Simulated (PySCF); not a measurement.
Relativistic effects on the NMR shieldings of SMILES CCCCI, C4H9I

Geometry (Å), atoms numbered from 1 in this order:
```xyz
14

C    -1.7689   -0.0078   -0.1499
C    -0.3351   -0.4256   -0.4351
C     0.6855    0.3662    0.3786
C     2.1015   -0.0680    0.0729
I     3.5782    1.0300    1.2046
H    -1.9303    1.0556   -0.3878
H    -2.4848   -0.5950   -0.7442
H    -2.0225   -0.1494    0.9127
H    -0.1182   -0.3019   -1.5106
H    -0.2122   -1.5028   -0.2258
H     0.5735    1.4430    0.1686
H     0.4820    0.2391    1.4551
H     2.2776   -1.1227    0.3221
H     2.3697    0.0948   -0.9793
```

Level of theory for the GIAO shieldings: PBE/pcSseg-1 (x2c-TZVPall-2c with s functions decontracted on I), isolated molecule, finite nuclei, PBE0-D3(BJ)/def2-SVP geometry (PySCF 2.14.0).

Equivalent atoms are averaged.

Isotropic shieldings, SFX2C-1e:
```tsv
atoms	σ (ppm)
I5	3668
C1	163.0
C2	149.7
C3	135.2
C4	148.4
H6/H7/H8	30.14
H9/H10	29.98
H11/H12	29.55
H13/H14	28.28
```

Task: What does spin–orbit coupling add to each value?

Result: 
```
   atoms  place against the nearest atom past Zn  spin change  σ, full (ppm)
      I5                                  itself        +1302           4971
      C1                            4 bonds away         +0.9          163.8
      C2                            3 bonds away         -0.7          149.0
      C3                            2 bonds away         +0.9          136.1
      C4                                  bonded        +31.4          179.8
H6/H7/H8                            5 bonds away        +0.01          30.15
  H9/H10                            4 bonds away        +0.04          30.01
 H11/H12                            3 bonds away        -0.08          29.47
 H13/H14                            2 bonds away        -0.23          28.06
```

Spin change: spin–orbit X2C less spin-free X2C; at a heavy nucleus it also holds the spin-dependent field terms, which shield all compounds of the element alike (a few ppm at F already). Among H and C the largest spin change is at C4 (bonded): shielded by 31.4 ppm, so its chemical shift falls against a spin-free estimate.

Task: How much does spin–orbit coupling lower the total energy, and what happens to the HOMO–LUMO gap?

Result: With screened-nuclear spin–orbit coupling the energy falls by 33.3 eV, nearly all of it in the cores of the heavy atoms; the gap goes from 4.42 to 4.16 eV.

Timing: of two timed runs behind this (inputs of 14 atoms), the shorter took 23 s of wall time and the longer 63 s, on one thread of Arm Neoverse V2. The hosts were shared with other jobs, which can slow a run.
